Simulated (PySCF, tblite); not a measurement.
Isomers of C6H11NOSi, one GFN2-xTB conformer each. Single-point energies are computed at PBE0/pcSseg-1 (PySCF, gas phase, no added dispersion term), electronic only.

| SMILES | GFN2-xTB relative energy (kcal/mol) |
| --- | --- |
| CC(=O)N[C@@H]1C=CC[SiH2]1 | 17.8 |
| C=CC[C@@H](C#N)O[SiH2]C | 28.7 |
| CCCc1cnoc1[SiH3] | 31.9 |
| N#C[C@@H]1CCO[SiH2]CC1 | 0.0 |
| C=NC(=O)/C=C\[SiH](C)C | 59.6 |
| C=C1[SiH2]N(C)C[C@H]1C=O | 27.0 |
| C=C[C@@H](CC)O[SiH2]C#N | 27.1 |
| C[SiH2]CCc1ncco1 | 14.8 |
| CCNC(=O)C1=CC[SiH2]1 | 40.0 |

Conformers: `[CH3:1][C:2](=[O:3])[NH:4][C@@H:5]1[CH:6]=[CH:7][CH2:8][SiH2:9]1` with C1–C2–N4–C5 180°, C2–N4–C5–C6 140°, N4–C5–C6–C7 -143°, C6–C7–C8–Si9 19°, C7–C8–Si9–C5 -25°, N4–C5–Si9–C8 150°; `[CH2:1]=[CH:2][CH2:3][C@@H:4]([C:5]#[N:6])[O:7][SiH2:8][CH3:9]` with C1–C2–C3–C4 121°, C2–C3–C4–C5 61°, C3–C4–O7–Si8 158°, C4–O7–Si8–C9 -178°; `[CH3:1][CH2:2][CH2:3][c:4]1[cH:5][n:6][o:7][c:8]1[SiH3:9]` with C1–C2–C3–C4 -63°, C2–C3–C4–C5 106°; `[N:1]#[C:2][C@@H:3]1[CH2:4][CH2:5][O:6][SiH2:7][CH2:8][CH2:9]1` with C2–C3–C4–C5 -37°, C3–C4–C5–O6 -71°, C4–C5–O6–Si7 9°, C5–O6–Si7–C8 45°; `[CH2:1]=[N:2][C:3](=[O:4])/[CH:5]=[CH:6]\[SiH:7]([CH3:8])[CH3:9]` with C1–N2–C3–O4 86°, N2–C3–C5–C6 -177°, C5–C6–Si7–C8 -172°; `[CH2:1]=[C:2]1[SiH2:3][N:4]([CH3:5])[CH2:6][C@H:7]1[CH:8]=[O:9]` with C6–C7–C8–O9 -140°, C1–C2–Si3–N4 -176°, C2–Si3–N4–C5 173°, Si3–N4–C6–C7 -28°, N4–C6–C7–C8 -82°; `[CH2:1]=[CH:2][C@@H:3]([CH2:4][CH3:5])[O:6][SiH2:7][C:8]#[N:9]` with C1–C2–C3–C4 119°, C2–C3–C4–C5 -66°, C2–C3–O6–Si7 44°, C3–O6–Si7–C8 -62°; `[CH3:1][SiH2:2][CH2:3][CH2:4][c:5]1[n:6][cH:7][cH:8][o:9]1` with C1–Si2–C3–C4 -66°, Si2–C3–C4–C5 67°, C3–C4–C5–N6 -118°; `[CH3:1][CH2:2][NH:3][C:4](=[O:5])[C:6]1=[CH:7][CH2:8][SiH2:9]1` with C1–C2–N3–C4 -113°, C2–N3–C4–O5 -4°, N3–C4–C6–C7 23°.

Question: What does PBE0/pcSseg-1 give for the same structures?

Answer: 
| SMILES | PBE0/pcSseg-1 E (Eh) | PBE0/pcSseg-1 (kcal/mol) | GFN2-xTB (kcal/mol) | point group |
| --- | --- | --- | --- | --- |
| N#C[C@@H]1CCO[SiH2]CC1 | -654.14039 | 0.0 | 0.0 | C1 |
| CC(=O)N[C@@H]1C=CC[SiH2]1 | -654.12922 | 7.0 | 17.8 | C1 |
| C[SiH2]CCc1ncco1 | -654.12406 | 10.2 | 14.8 | C1 |
| C=C[C@@H](CC)O[SiH2]C#N | -654.11581 | 15.4 | 27.1 | C1 |
| C=CC[C@@H](C#N)O[SiH2]C | -654.10887 | 19.8 | 28.7 | C1 |
| CCNC(=O)C1=CC[SiH2]1 | -654.10479 | 22.3 | 40.0 | C1 |
| C=NC(=O)/C=C\[SiH](C)C | -654.09873 | 26.1 | 59.6 | C1 |
| C=C1[SiH2]N(C)C[C@H]1C=O | -654.09736 | 27.0 | 27.0 | C1 |
| CCCc1cnoc1[SiH3] | -654.07111 | 43.5 | 31.9 | C1 |

Both levels put the same isomer lowest; measured from each level's own lowest isomer, the values differ by up to 33.5 kcal/mol (C=NC(=O)/C=C\[SiH](C)C: 59.6 against 26.1). As drawn, the lowest has a C≡N group and an Si–O bond, which the highest lacks; the highest has an aromatic ring and an N–O linkage, which the lowest lacks. Neighbours under 2.5 kcal/mol apart (C=NC(=O)/C=C\[SiH](C)C and C=C1[SiH2]N(C)C[C@H]1C=O) can change places with a better method, another conformer or zero-point energy.

Question: Which frontier levels, dipoles and rotational constants go with these structures?

Answer: 
```
                   SMILES  HOMO (eV, PBE0/pcSseg-1)  LUMO (eV)  dipole (D)       A, B, C (MHz)
   N#C[C@@H]1CCO[SiH2]CC1                     -7.94       0.46        4.03    1924, 1249, 1043
CC(=O)N[C@@H]1C=CC[SiH2]1                     -6.86       0.37        3.82  3097, 977.5, 787.9
         C[SiH2]CCc1ncco1                     -7.05      -0.08        1.62  2373, 991.1, 845.4
  C=C[C@@H](CC)O[SiH2]C#N                     -8.10      -0.88        3.48  2190, 833.1, 683.6
  C=CC[C@@H](C#N)O[SiH2]C                     -7.95      -0.18        3.49  2324, 680.8, 567.3
     CCNC(=O)C1=CC[SiH2]1                     -7.18      -1.00        3.77  3218, 677.9, 606.6
   C=NC(=O)/C=C\[SiH](C)C                     -7.49      -1.67        3.65  3332, 711.5, 646.0
 C=C1[SiH2]N(C)C[C@H]1C=O                     -6.52      -1.05        3.11   2056, 1146, 847.1
         CCCc1cnoc1[SiH3]                     -7.37      -0.76        3.35   1649, 1178, 797.4
```

Question: What happens when harmonic zero-point energies from GFN2-xTB frequencies are added?

Answer: 
```json
{"SMILES": "N#C[C@@H]1CCO[SiH2]CC1", "ZPE (kcal/mol)": "99.6", "electronic (kcal/mol)": "0.0", "with ZPE (kcal/mol)": "0.0"}
{"SMILES": "CC(=O)N[C@@H]1C=CC[SiH2]1", "ZPE (kcal/mol)": "97.9", "electronic (kcal/mol)": "7.0", "with ZPE (kcal/mol)": "5.3"}
{"SMILES": "C[SiH2]CCc1ncco1", "ZPE (kcal/mol)": "97.8", "electronic (kcal/mol)": "10.2", "with ZPE (kcal/mol)": "8.5"}
{"SMILES": "C=C[C@@H](CC)O[SiH2]C#N", "ZPE (kcal/mol)": "96.7", "electronic (kcal/mol)": "15.4", "with ZPE (kcal/mol)": "12.5"}
{"SMILES": "C=CC[C@@H](C#N)O[SiH2]C", "ZPE (kcal/mol)": "95.8", "electronic (kcal/mol)": "19.8", "with ZPE (kcal/mol)": "16.0"}
{"SMILES": "CCNC(=O)C1=CC[SiH2]1", "ZPE (kcal/mol)": "97.2", "electronic (kcal/mol)": "22.3", "with ZPE (kcal/mol)": "20.0"}
{"SMILES": "C=NC(=O)/C=C\\[SiH](C)C", "ZPE (kcal/mol)": "96.1", "electronic (kcal/mol)": "26.1", "with ZPE (kcal/mol)": "22.6"}
{"SMILES": "C=C1[SiH2]N(C)C[C@H]1C=O", "ZPE (kcal/mol)": "97.1", "electronic (kcal/mol)": "27.0", "with ZPE (kcal/mol)": "24.5"}
{"SMILES": "CCCc1cnoc1[SiH3]", "ZPE (kcal/mol)": "97.1", "electronic (kcal/mol)": "43.5", "with ZPE (kcal/mol)": "40.9"}
```

The zero-point energies span 3.8 kcal/mol. The order is unchanged.

Wall time of the runs with 20 atoms in the input: PBE0/pcSseg-1 NMR shielding in PySCF (9 runs), 41 to 82 s each. They ran on one thread of various Arm Neoverse processors. Each time covers all that its run computed. The hosts were shared with other jobs.
